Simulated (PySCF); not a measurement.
C4H9Cl3Ge, SMILES C[C](C)(C)[Ge]([Cl])([Cl])[Cl] (GFN2-xTB optimised geometry):

```
17

C      1.152     0.699     1.267
C      0.697    -0.002     0.000
C      1.153    -1.450    -0.026
C      1.152     0.744    -1.241
Ge    -1.411    -0.002     0.000
Cl    -2.241    -0.996    -1.722
Cl    -2.241    -0.996     1.722
Cl    -2.241     1.986     0.000
H      2.241     0.721     1.306
H      0.788     0.177     2.150
H      0.787     1.724     1.294
H      2.241    -1.494    -0.026
H      0.788    -1.954    -0.920
H      0.787    -1.986     0.848
H      2.241     0.767    -1.279
H      0.788     1.770    -1.231
H      0.787     0.255    -2.142
```

Computed with PySCF with PBE0/def2-SVP.

Question: What are the frontier orbital energies and the dipole moment?

Answer: HOMO-2 -9.08 eV, HOMO-1 -8.86 eV, HOMO -8.20 eV, LUMO -1.12 eV, LUMO+1 0.74 eV; dipole moment 3.41 D.

On the same geometry PySCF with PBE/def2-SVP gives HOMO-2 -7.57 eV, HOMO-1 -7.35 eV, HOMO -6.98 eV, LUMO -2.05 eV, LUMO+1 -0.12 eV; dipole moment 3.25 D.

Meta-Löwdin charges at PBE0/def2-SVP: C1 -0.30, C2 -0.04, C3 -0.30, C4 -0.30, Ge5 0.78, Cl6 -0.26, Cl7 -0.26, Cl8 -0.26, H9 0.11, H10 0.11, H11 0.11, H12 0.11, H13 0.11, H14 0.11, H15 0.11, H16 0.11, H17 0.11.
